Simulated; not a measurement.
Input for In(H)2(OH)(HOMe) (CH₇InO₂), SMILES OC.[InH2][OH] (of its parts, which are bonded in the computed structure), neutral, multiplicity 1, B3LYP-D3(BJ)/def2-SVP.

Input:
```yaml
crystal:
  periodic: [false, false, false]
  atoms:
    - {symbol: In, position_ang: [-0.66166844, -0.00500141, -0.18130840]}
    - {symbol: H, position_ang: [-1.15676574, -0.82509039, 1.20442581]}
    - {symbol: H, position_ang: [-1.08320152, -0.44163460, -1.75716115]}
    - {symbol: O, position_ang: [0.03833152, 1.78063000, 0.18437628]}
    - {symbol: H, position_ang: [-0.21332094, 2.51057716, -0.37613027]}
    - {symbol: C, position_ang: [2.23565102, -0.59779950, 1.00038468]}
    - {symbol: O, position_ang: [1.53013388, -1.03470982, -0.15566622]}
    - {symbol: H, position_ang: [1.95902638, -1.18153511, 1.88247165]}
    - {symbol: H, position_ang: [1.94613703, 0.44087159, 1.15502871]}
    - {symbol: H, position_ang: [3.31434151, -0.66344366, 0.83276470]}
    - {symbol: H, position_ang: [1.69390771, -1.97524031, -0.28927669]}
basis:
  gaussian:
    orbitals: def2-SVP
hamiltonian:
  xc: b3lyp
  dispersion: d3bj
relax: {f_tol: 0.002, max_steps: 200}
```

Program output:

```
WARN dft: RAYON_NUM_THREADS=1 ignored (pool sized by the plan → 1); use --threads N
Functional definition: B3LYP
integrals: 0.06 GiB planned
1191 factors; integrals over basis functions are off by at most 3.2e-4 eV
mean field: 0.43 GiB planned
mean field evaluation 1: about -10407.0663 eV, gradient 7.0e1 eV
mean field evaluation 2: about -10360.2350 eV, gradient 1.6e2 eV
mean field evaluation 4: about -10416.1347 eV, gradient 1.2e1 eV
mean field evaluation 8: about -10416.3983 eV, gradient 1.5e-1 eV
mean field -10416.39836035 eV, -382.7955792543 hartree, gradient 3.1e-5 eV, S^2 0.000000; 0 other end points of the search recorded, 0 dependent functions left out
the calculation of the forces begins
reference -10416.39864592 eV, -382.7955897490 hartree; 25, 25 occupied and 78, 78 virtual orbitals, 1191 factors
relax step   1: F+E_penalty+E_count = -10416.72363030 eV  Δ(F+E_penalty+E_count) = +0.000e0 eV  max|allowed force component| = 1.275e0 eV/Å  Δτ_max = 0.0000 Å  (25 SCF iters, accepted)
these checks for a lower state are left out or cut short: starts, cluster_reference, orbital_swaps, neighbouring_geometries, increment
integrals: 0.06 GiB planned
1191 factors; integrals over basis functions are off by at most 3.3e-4 eV
mean field: 0.43 GiB planned
mean field evaluation 16: about -10416.1631 eV, gradient 1.3e1 eV
mean field -10416.55762790 eV, -382.8014322291 hartree, gradient 2.0e-5 eV, S^2 0.000000; 0 other end points of the search recorded, 0 dependent functions left out
the calculation of the forces begins
reference -10416.55791529 eV, -382.8014427903 hartree; 25, 25 occupied and 78, 78 virtual orbitals, 1191 factors
relax step   2: F+E_penalty+E_count = -10416.87905709 eV  Δ(F+E_penalty+E_count) = -1.554e-1 eV  max|allowed force component| = 1.284e0 eV/Å  Δτ_max = 0.1950 Å  (28 SCF iters, accepted)
these checks for a lower state are left out or cut short: starts, cluster_reference, orbital_swaps, neighbouring_geometries, increment
integrals: 0.06 GiB planned
1191 factors; integrals over basis functions are off by at most 3.3e-4 eV
mean field: 0.43 GiB planned
mean field -10416.58403593 eV, -382.8024027061 hartree, gradient 7.6e-6 eV, S^2 0.000000; 0 other end points of the search recorded, 0 dependent functions left out
the calculation of the forces begins
reference -10416.58432160 eV, -382.8024132042 hartree; 25, 25 occupied and 78, 78 virtual orbitals, 1191 factors
relax step   3: F+E_penalty+E_count = -10416.90802723 eV  Δ(F+E_penalty+E_count) = -2.897e-2 eV  max|allowed force component| = 1.123e0 eV/Å  Δτ_max = 0.1911 Å  (28 SCF iters, accepted)
these checks for a lower state are left out or cut short: starts, cluster_reference, orbital_swaps, neighbouring_geometries, increment
integrals: 0.06 GiB planned
1191 factors; integrals over basis functions are off by at most 3.4e-4 eV
mean field: 0.43 GiB planned
mean field evaluation 32: about -10416.6120 eV, gradient 2.7e-1 eV
mean field -10416.61240350 eV, -382.8034451952 hartree, gradient 2.7e-5 eV, S^2 0.000000; 0 other end points of the search recorded, 0 dependent functions left out
the calculation of the forces begins
reference -10416.61268918 eV, -382.8034556939 hartree; 25, 25 occupied and 78, 78 virtual orbitals, 1191 factors
relax step   4: F+E_penalty+E_count = -10416.93935992 eV  Δ(F+E_penalty+E_count) = -3.133e-2 eV  max|allowed force component| = 3.860e-1 eV/Å  Δτ_max = 0.1998 Å  (27 SCF iters, accepted)
these checks for a lower state are left out or cut short: starts, cluster_reference, orbital_swaps, neighbouring_geometries, increment
integrals: 0.06 GiB planned
1191 factors; integrals over basis functions are off by at most 3.3e-4 eV
mean field: 0.43 GiB planned
mean field -10416.63040442 eV, -382.8041067167 hartree, gradient 2.0e-5 eV, S^2 0.000000; 0 other end points of the search recorded, 0 dependent functions left out
the calculation of the forces begins
reference -10416.63069108 eV, -382.8041172514 hartree; 25, 25 occupied and 78, 78 virtual orbitals, 1191 factors
relax step   5: F+E_penalty+E_count = -10416.95517440 eV  Δ(F+E_penalty+E_count) = -1.581e-2 eV  max|allowed force component| = 1.270e-1 eV/Å  Δτ_max = 0.1279 Å  (28 SCF iters, accepted)
these checks for a lower state are left out or cut short: starts, cluster_reference, orbital_swaps, neighbouring_geometries, increment
integrals: 0.06 GiB planned
1191 factors; integrals over basis functions are off by at most 3.3e-4 eV
[...]
these checks for a lower state are left out or cut short: starts, cluster_reference, orbital_swaps, neighbouring_geometries, increment
integrals: 0.06 GiB planned
1191 factors; integrals over basis functions are off by at most 3.3e-4 eV
mean field: 0.43 GiB planned
mean field -10416.64366760 eV, -382.8045941297 hartree, gradient 1.8e-5 eV, S^2 0.000000; 0 other end points of the search recorded, 0 dependent functions left out
the calculation of the forces begins
reference -10416.64395894 eV, -382.8046048362 hartree; 25, 25 occupied and 78, 78 virtual orbitals, 1191 factors
relax step   9: F+E_penalty+E_count = -10416.96726484 eV  Δ(F+E_penalty+E_count) = -7.354e-4 eV  max|allowed force component| = 6.021e-2 eV/Å  Δτ_max = 0.0258 Å  (29 SCF iters, accepted)
these checks for a lower state are left out or cut short: starts, cluster_reference, orbital_swaps, neighbouring_geometries, increment
integrals: 0.06 GiB planned
1191 factors; integrals over basis functions are off by at most 3.3e-4 eV
mean field: 0.43 GiB planned
mean field -10416.64402315 eV, -382.8046071959 hartree, gradient 1.8e-5 eV, S^2 0.000000; 0 other end points of the search recorded, 0 dependent functions left out
the calculation of the forces begins
reference -10416.64431478 eV, -382.8046179129 hartree; 25, 25 occupied and 78, 78 virtual orbitals, 1191 factors
relax step  10: F+E_penalty+E_count = -10416.96748551 eV  Δ(F+E_penalty+E_count) = -2.207e-4 eV  max|allowed force component| = 3.706e-2 eV/Å  Δτ_max = 0.0161 Å  (29 SCF iters, accepted)
these checks for a lower state are left out or cut short: starts, cluster_reference, orbital_swaps, neighbouring_geometries, increment
integrals: 0.06 GiB planned
1191 factors; integrals over basis functions are off by at most 3.3e-4 eV
mean field: 0.43 GiB planned
mean field -10416.64428634 eV, -382.8046168680 hartree, gradient 1.8e-5 eV, S^2 0.000000; 0 other end points of the search recorded, 0 dependent functions left out
the calculation of the forces begins
reference -10416.64457830 eV, -382.8046275972 hartree; 25, 25 occupied and 78, 78 virtual orbitals, 1191 factors
relax step  11: F+E_penalty+E_count = -10416.96758545 eV  Δ(F+E_penalty+E_count) = -9.993e-5 eV  max|allowed force component| = 1.744e-2 eV/Å  Δτ_max = 0.0215 Å  (29 SCF iters, accepted)
these checks for a lower state are left out or cut short: starts, cluster_reference, orbital_swaps, neighbouring_geometries, increment
integrals: 0.06 GiB planned
1191 factors; integrals over basis functions are off by at most 3.3e-4 eV
mean field: 0.43 GiB planned
mean field -10416.64431432 eV, -382.8046178961 hartree, gradient 8.3e-5 eV, S^2 0.000000; 0 other end points of the search recorded, 0 dependent functions left out
the calculation of the forces begins
reference -10416.64460629 eV, -382.8046286259 hartree; 25, 25 occupied and 78, 78 virtual orbitals, 1191 factors
relax step  12: F+E_penalty+E_count = -10416.96760250 eV  Δ(F+E_penalty+E_count) = -1.706e-5 eV  max|allowed force component| = 1.605e-2 eV/Å  Δτ_max = 0.0022 Å  (20 SCF iters, accepted)
these checks for a lower state are left out or cut short: starts, cluster_reference, orbital_swaps, neighbouring_geometries, increment
integrals: 0.06 GiB planned
1191 factors; integrals over basis functions are off by at most 3.3e-4 eV
mean field: 0.43 GiB planned
mean field -10416.64433325 eV, -382.8046185917 hartree, gradient 3.4e-5 eV, S^2 0.000000; 0 other end points of the search recorded, 0 dependent functions left out
the calculation of the forces begins
reference -10416.64462520 eV, -382.8046293207 hartree; 25, 25 occupied and 78, 78 virtual orbitals, 1191 factors
relax step  13: F+E_penalty+E_count = -10416.96760958 eV  Δ(F+E_penalty+E_count) = -7.072e-6 eV  max|allowed force component| = 8.493e-3 eV/Å  Δτ_max = 0.0019 Å  (20 SCF iters, accepted)
these checks for a lower state are left out or cut short: starts, cluster_reference, orbital_swaps, neighbouring_geometries, increment
integrals: 0.06 GiB planned
1191 factors; integrals over basis functions are off by at most 3.3e-4 eV
mean field: 0.43 GiB planned
mean field evaluation 96: about -10416.6444 eV, gradient 2.6e-5 eV
mean field -10416.64436325 eV, -382.8046196943 hartree, gradient 3.0e-5 eV, S^2 0.000000; 0 other end points of the search recorded, 0 dependent functions left out
the calculation of the forces begins
reference -10416.64465520 eV, -382.8046304234 hartree; 25, 25 occupied and 78, 78 virtual orbitals, 1191 factors
relax step  14: F+E_penalty+E_count = -10416.96761197 eV  Δ(F+E_penalty+E_count) = -2.399e-6 eV  max|allowed force component| = 2.389e-3 eV/Å  Δτ_max = 0.0006 Å  (18 SCF iters, accepted)
these checks for a lower state are left out or cut short: starts, cluster_reference, orbital_swaps, neighbouring_geometries, increment
integrals: 0.06 GiB planned
1191 factors; integrals over basis functions are off by at most 3.3e-4 eV
mean field: 0.43 GiB planned
mean field -10416.64436108 eV, -382.8046196145 hartree, gradient 3.9e-5 eV, S^2 0.000000; 0 other end points of the search recorded, 0 dependent functions left out
the calculation of the forces begins
reference -10416.64465302 eV, -382.8046303432 hartree; 25, 25 occupied and 78, 78 virtual orbitals, 1191 factors
relax step  15: F+E_penalty+E_count = -10416.96761163 eV  Δ(F+E_penalty+E_count) = +3.468e-7 eV  max|allowed force component| = 1.457e-3 eV/Å  Δτ_max = 0.0009 Å  (20 SCF iters, rejected (line search))
these checks for a lower state are left out or cut short: starts, cluster_reference, orbital_swaps, neighbouring_geometries, increment
integrals: 0.06 GiB planned
1191 factors; integrals over basis functions are off by at most 3.3e-4 eV
mean field: 0.43 GiB planned
mean field -10416.64435615 eV, -382.8046194334 hartree, gradient 2.1e-5 eV, S^2 0.000000; 0 other end points of the search recorded, 0 dependent functions left out
the calculation of the forces begins
reference -10416.64464810 eV, -382.8046301622 hartree; 25, 25 occupied and 78, 78 virtual orbitals, 1191 factors
relax step  16: F+E_penalty+E_count = -10416.96761246 eV  Δ(F+E_penalty+E_count) = -4.851e-7 eV  max|allowed force component| = 3.109e-4 eV/Å  Δτ_max = 0.0004 Å  (18 SCF iters, accepted)
integrals: 0.06 GiB planned
1191 factors; integrals over basis functions are off by at most 3.3e-4 eV
mean field: 0.43 GiB planned
mean field -10416.64435615 eV, -382.8046194334 hartree, gradient 2.1e-5 eV, S^2 0.000000; 1 other end points of the search recorded, 0 dependent functions left out
the calculation of the forces begins
reference -10416.64464810 eV, -382.8046301622 hartree; 25, 25 occupied and 78, 78 virtual orbitals, 1191 factors
Total energy: -10416.96790441 eV, -382.8165096124 hartree
Atom 0 at    -0.800202    -0.130026    -0.228711 Å, force    -0.000048    -0.000147    -0.000107 eV/Å
Atom 1 at    -1.598329    -1.007643     1.031301 Å, force    -0.000004    -0.000085     0.000020 eV/Å
Atom 2 at    -0.950279    -0.232096    -1.954469 Å, force    -0.000064     0.000061     0.000029 eV/Å
Atom 3 at     0.001402     1.612060     0.491825 Å, force    -0.000030     0.000112     0.000075 eV/Å
Atom 4 at     0.237141     2.218536    -0.223183 Å, force     0.000061     0.000118    -0.000074 eV/Å
Atom 5 at     2.293601    -0.455457     0.914583 Å, force    -0.000077     0.000311    -0.000172 eV/Å
Atom 6 at     1.371830    -1.110207     0.031927 Å, force     0.000285     0.000042     0.000100 eV/Å
Atom 7 at     2.283850    -0.917459     1.915644 Å, force    -0.000055     0.000023     0.000101 eV/Å
Atom 8 at     1.934457     0.580637     0.991192 Å, force     0.000000    -0.000255     0.000080 eV/Å
Atom 9 at     3.313993    -0.485287     0.498761 Å, force     0.000090    -0.000064    -0.000046 eV/Å
Atom 10 at     1.515108    -2.065435     0.031039 Å, force    -0.000158    -0.000117    -0.000007 eV/Å
Dipole moment:     0.578292    -0.501505    -0.102479 e Å
```

The run converged.
